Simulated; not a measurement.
Intended: C₄H₉O (SMILES C[CH]OCC), doublet, geometry from GFN2-xTB, the program with R2SCAN/STO-3G.

Input for the program:
Input:
```yaml
crystal:
  periodic: [false, false, false]
  atoms:
    - {symbol: C, position_ang: [4.59062295, 0.47649930, -0.53518639]}
    - {symbol: C, position_ang: [2.26335142, -0.21089257, 0.85926935]}
    - {symbol: O, position_ang: [0.03993932, -0.00448971, -0.45717490]}
    - {symbol: C, position_ang: [-2.18596161, -0.41311945, 0.93897212]}
    - {symbol: C, position_ang: [-4.44287143, 0.01673889, -0.78638878]}
    - {symbol: H, position_ang: [4.36040091, 0.00264658, -2.52101856]}
    - {symbol: H, position_ang: [5.01816083, 2.50310660, -0.41182694]}
    - {symbol: H, position_ang: [6.20514204, -0.54453156, 0.23035744]}
    - {symbol: H, position_ang: [2.17028276, -0.04026923, 2.89187656]}
    - {symbol: H, position_ang: [-2.25283881, 0.88896149, 2.56045191]}
    - {symbol: H, position_ang: [-2.20429105, -2.35622269, 1.68182711]}
    - {symbol: H, position_ang: [-6.18687204, -0.29618492, 0.25010487]}
    - {symbol: H, position_ang: [-4.36081387, -1.27695769, -2.37864544]}
    - {symbol: H, position_ang: [-4.41953369, 1.94001168, -1.50572552]}
basis:
  gaussian:
    orbitals: STO-3G
hamiltonian:
  xc: r2scan
magnetization: {spin_polarized: true, initial_magnetization: 1}
```

It wrote (shortened):

```
Functional definition: r2SCAN
428 factors; integrals over basis functions are off by at most 4.5e-5 eV
mean field evaluation 1: about -6159.9390 eV, gradient 5.5e1 eV
mean field evaluation 2: about -5608.9650 eV, gradient 1.0e2 eV
mean field evaluation 4: about -6116.9871 eV, gradient 5.0e1 eV
mean field evaluation 8: about -6194.1612 eV, gradient 2.1e1 eV
mean field evaluation 16: about -6200.2154 eV, gradient 2.4e-1 eV
mean field evaluation 32: about -6180.4577 eV, gradient 3.2e1 eV
mean field evaluation 64: about -6200.0370 eV, gradient 1.2e-4 eV
mean field evaluation 96: about -6194.3061 eV, gradient 7.2e0 eV
mean field evaluation 128: about -6193.6823 eV, gradient 1.7e1 eV
mean field evaluation 160: about -6183.0991 eV, gradient 2.2e1 eV
mean field evaluation 192: about -6199.1627 eV, gradient 2.5e0 eV
mean field evaluation 224: about -6200.1928 eV, gradient 1.8e-5 eV
mean field -6200.22033208 eV, -227.8538945437 hartree, gradient 7.3e-6 eV, S^2 6.249924; 12 other end points of the search recorded, 0 dependent functions left out
reference -6200.22034933 eV, -227.8538951775 hartree; 21, 20 occupied and 13, 14 virtual orbitals, 428 factors
Total energy: -6200.22034933 eV, -227.8538951775 hartree
```

Question: Find the mistake and give the fix.

Answer: Coordinates in bohr were typed under position_ang. The run ends without an error, but with the wrong result: -227.85390 Eh against -229.95741 Eh for the correct input (2.10 Eh). Signs: <S^2> 6.25 in place of 0.75. Mend: convert them to ångström.
Input:
```diff
   atoms:
-    - {symbol: C, position_ang: [4.59062295, 0.47649930, -0.53518639]}
-    - {symbol: C, position_ang: [2.26335142, -0.21089257, 0.85926935]}
-    - {symbol: O, position_ang: [0.03993932, -0.00448971, -0.45717490]}
-    - {symbol: C, position_ang: [-2.18596161, -0.41311945, 0.93897212]}
-    - {symbol: C, position_ang: [-4.44287143, 0.01673889, -0.78638878]}
-    - {symbol: H, position_ang: [4.36040091, 0.00264658, -2.52101856]}
-    - {symbol: H, position_ang: [5.01816083, 2.50310660, -0.41182694]}
-    - {symbol: H, position_ang: [6.20514204, -0.54453156, 0.23035744]}
-    - {symbol: H, position_ang: [2.17028276, -0.04026923, 2.89187656]}
-    - {symbol: H, position_ang: [-2.25283881, 0.88896149, 2.56045191]}
-    - {symbol: H, position_ang: [-2.20429105, -2.35622269, 1.68182711]}
-    - {symbol: H, position_ang: [-6.18687204, -0.29618492, 0.25010487]}
-    - {symbol: H, position_ang: [-4.36081387, -1.27695769, -2.37864544]}
-    - {symbol: H, position_ang: [-4.41953369, 1.94001168, -1.50572552]}
+    - {symbol: C, position_ang: [2.42925305, 0.25215257, -0.28320844]}
+    - {symbol: C, position_ang: [1.19771399, -0.11159954, 0.45470576]}
+    - {symbol: O, position_ang: [0.02113498, -0.00237585, -0.24192654]}
+    - {symbol: C, position_ang: [-1.15676107, -0.21861340, 0.49688265]}
+    - {symbol: C, position_ang: [-2.35106631, 0.00885784, -0.41613902]}
+    - {symbol: H, position_ang: [2.30742479, 0.00140051, -1.33406557]}
+    - {symbol: H, position_ang: [2.65549635, 1.32458697, -0.21792943]}
+    - {symbol: H, position_ang: [3.28361976, -0.28815369, 0.12189991]}
+    - {symbol: H, position_ang: [1.14846418, -0.02130956, 1.53031517]}
+    - {symbol: H, position_ang: [-1.19215096, 0.47041816, 1.35493280]}
+    - {symbol: H, position_ang: [-1.16646059, -1.24685935, 0.88998458]}
+    - {symbol: H, position_ang: [-3.27395169, -0.15673431, 0.13234980]}
+    - {symbol: H, position_ang: [-2.30764332, -0.67573691, -1.25872496]}
+    - {symbol: H, position_ang: [-2.33871651, 1.02660997, -0.79679563]}
 basis:
```
